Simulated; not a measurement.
C2H7AlTe can be A, `[CH3][AlH][CH2][TeH]`, or B, `[AlH2][CH2]C[TeH]`.

Computed with an electronic-structure code on PBE0-D4/def2-TZVP structures; ΔE is electronic, products minus reactants. CBS: MP2 limit from def2 TZ/QZ plus the TZ coupled-cluster correction, frozen cores. DFT in def2-TZVPP. B3LYP here is the variant with VWN-RPA as its local correlation; programs differ in this. def2 core potentials past Kr. For Te outer-core shells are correlated without core-valence functions, which leaves a few kJ/mol of doubt a bond. One conformer a species, not always the lowest. Close contacts that the SMILES don't draw, and that count in the energies: Te···Al 2.86 Å in `[CH3][AlH][CH2][TeH]`.

**Question.** Which isomer does CCSD(T)/CBS put lower? Give the gap. (An estimate is asked.)

**Answer.** Computed: A, by 20.9 kcal/mol.

**Question.** Give E(B) − E(A) in kcal/mol with B3LYP, CCSD(T)/def2-TZVPP, CCSD/def2-TZVPP, B2PLYP, PBE-D4, PBE0-D4, B3LYP-D4. (Estimate.)

**Answer.** The program gave: B3LYP 19.0, CCSD(T)/def2-TZVPP 20.1, CCSD/def2-TZVPP 19.2, B2PLYP 19.6, PBE-D4 21.1, PBE0-D4 20.8, B3LYP-D4 19.3. None reverses the order clearly.

Largest T1 diagnostic: 0.011.

In def2-TZVPP, CCSD(T) changes the Hartree–Fock value by +4.1 kcal/mol (the triples alone add +0.8 kcal/mol) and MP2 changes it by +4.7 kcal/mol.

Wall times of runs on species here (11 atoms): PBE-D4/def2-TZVPP single point (2 runs), 2.7 to 2.9 s each; B3LYP-D4/def2-TZVPP single point (2 runs), 5.5 to 6 s each; PBE0-D4/def2-TZVP relaxation (2 runs), 24 to 32 s each; CCSD(T)/def2-TZVPP single point (2 runs), 2.7 to 3.5 min each. They ran on 4 threads of Arm Neoverse V1 or Arm Neoverse V2. The hosts were shared, and the program was a development build.
